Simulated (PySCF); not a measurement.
The aim was a calculation of H2P (SMILES [PH2]), doublet, geometry from GFN2-xTB with CCSD/6-31G** (PySCF).

Input for PySCF:
```python
from pyscf import gto, scf, cc

mol = gto.Mole()
mol.atom = '''
P     0.00300800   -0.00080054    0.11434732
H    -0.00460840    0.30010323   -0.17514746
H    -0.02274002   -0.99020401   -0.86457453
'''
mol.basis = '6-31g**'
mol.charge = 0
mol.spin = 1
mol.verbose = 4
mol.build()

mf = scf.UHF(mol)
mf.kernel()

mycc = cc.CCSD(mf)
mycc.kernel()
print('E(CCSD) = %.10f' % mycc.e_tot)
```

Output, abridged:

```
PySCF version 2.14.0

[INPUT] verbose = 4
[INPUT] num. atoms = 3
[INPUT] num. electrons = 17
[INPUT] charge = 0
[INPUT] spin (= nelec alpha-beta = 2S) = 1
[INPUT] symmetry False subgroup None
[INPUT] Mole.unit = angstrom
[INPUT] Symbol           X                Y                Z      unit          X                Y                Z       unit  Magmom
[INPUT]  1 P      0.003008000000  -0.000800540000   0.114347320000 AA    0.005684296183  -0.001512801352   0.216085117878 Bohr   0.0
[INPUT]  2 H     -0.004608400000   0.300103230000  -0.175147460000 AA   -0.008708613872   0.567112913797  -0.330980730813 Bohr   0.0
[INPUT]  3 H     -0.022740020000  -0.990204010000  -0.864574530000 AA   -0.042972409867  -1.871214386346  -1.633809075975 Bohr   0.0

nuclear repulsion = 25.0705214198178
number of shells = 14
number of NR pGTOs = 65
number of NR cGTOs = 28
basis = 6-31g**
ecp = {}

******** <class 'pyscf.scf.uhf.UHF'> ********
method = UHF
initial guess = minao
damping factor = 0
level_shift factor = 0
DIIS = <class 'pyscf.scf.diis.CDIIS'>
diis_start_cycle = 1
diis_space = 8
diis_damp = 0
SCF conv_tol = 1e-09
SCF conv_tol_grad = None
SCF max_cycles = 50
direct_scf = True
direct_scf_tol = 1e-13
number electrons alpha = 9  beta = 8
Set gradient conv threshold to 3.16228e-05
init E= -340.676404560011

cycle= 1 E= -338.242004320804  delta_E= 2.43  |g|= 0.168  |ddm|= 1.29
cycle= 2 E= -338.261503628972  delta_E= -0.0195  |g|= 0.0442  |ddm|= 0.29
cycle= 3 E= -338.26311905016  delta_E= -0.00162  |g|= 0.0151  |ddm|= 0.0861
cycle= 4 E= -338.263435108512  delta_E= -0.000316  |g|= 0.00355  |ddm|= 0.0517
cycle= 5 E= -338.263457832225  delta_E= -2.27e-05  |g|= 0.00133  |ddm|= 0.0143
cycle= 6 E= -338.263461968119  delta_E= -4.14e-06  |g|= 0.000626  |ddm|= 0.00487
cycle= 7 E= -338.263463096404  delta_E= -1.13e-06  |g|= 0.000236  |ddm|= 0.00315
cycle= 8 E= -338.263463255957  delta_E= -1.6e-07  |g|= 5.06e-05  |ddm|= 0.00163
cycle= 9 E= -338.263463260589  delta_E= -4.63e-09  |g|= 1.14e-05  |ddm|= 0.000217
cycle= 10 E= -338.263463260821  delta_E= -2.32e-10  |g|= 3.72e-06  |ddm|= 3.69e-05
Extra cycle  E= -338.263463260843  delta_E= -2.13e-11  |g|= 2.26e-06  |ddm|= 7.99e-06
converged SCF energy = -338.263463260843  <S^2> = 0.75997335  2S+1 = 2.0099486

******** <class 'pyscf.cc.uccsd.UCCSD'> ********
CC2 = 0
CCSD nocc = (np.int64(9), np.int64(8)), nmo = (28, 28)
max_cycle = 50
direct = 0
conv_tol = 1e-07
conv_tol_normt = 1e-06
diis_space = 6
diis_start_cycle = 0
diis_start_energy_diff = 1e+09
Init t2, MP2 energy = -0.127120305311876
Init E_corr(UCCSD) = -0.127120305317438
cycle = 1  E_corr(UCCSD) = -0.143835547154863  dE = -0.0167152418  norm(t1,t2) = 0.0442702
cycle = 2  E_corr(UCCSD) = -0.147819099168298  dE = -0.00398355201  norm(t1,t2) = 0.0156937
cycle = 3  E_corr(UCCSD) = -0.14975472604152  dE = -0.00193562687  norm(t1,t2) = 0.00689813
cycle = 4  E_corr(UCCSD) = -0.149690466379489  dE = 6.4259662e-05  norm(t1,t2) = 0.00152397
cycle = 5  E_corr(UCCSD) = -0.149685482194943  dE = 4.98418455e-06  norm(t1,t2) = 0.000526208
cycle = 6  E_corr(UCCSD) = -0.149694348393486  dE = -8.86619854e-06  norm(t1,t2) = 0.000163558
cycle = 7  E_corr(UCCSD) = -0.149693159321905  dE = 1.18907158e-06  norm(t1,t2) = 5.53491e-05
cycle = 8  E_corr(UCCSD) = -0.149693205490392  dE = -4.61684866e-08  norm(t1,t2) = 1.63151e-05
cycle = 9  E_corr(UCCSD) = -0.149693285892427  dE = -8.04020355e-08  norm(t1,t2) = 7.36602e-06
cycle = 10  E_corr(UCCSD) = -0.149693268561293  dE = 1.73311339e-08  norm(t1,t2) = 2.27759e-06
cycle = 11  E_corr(UCCSD) = -0.149693295294617  dE = -2.67333237e-08  norm(t1,t2) = 8.40062e-07
UCCSD converged
E(UCCSD) = -338.4131565561374  E_corr = -0.1496932952946169
E(CCSD) = -338.4131565561
```

### Question
Find the mistake and give the fix.

### Answer
Atom 2 was placed far too close to atom 1. The run ends without an error, but with the wrong result: -338.41316 Eh against -341.98147 Eh for the correct input (3.57 Eh). Signs: nuclear repulsion 25.07 Eh in place of 11.67 Eh. Mend: move it back to a bonding distance.
```diff
 mol.atom = '''
-P     0.00300800   -0.00080054    0.11434732
-H    -0.00460840    0.30010323   -0.17514746
-H    -0.02274002   -0.99020401   -0.86457453
+    P     0.003008   -0.000801    0.114347
+    H    -0.022380    1.002212   -0.850635
+    H    -0.022740   -0.990204   -0.864575
 '''
```
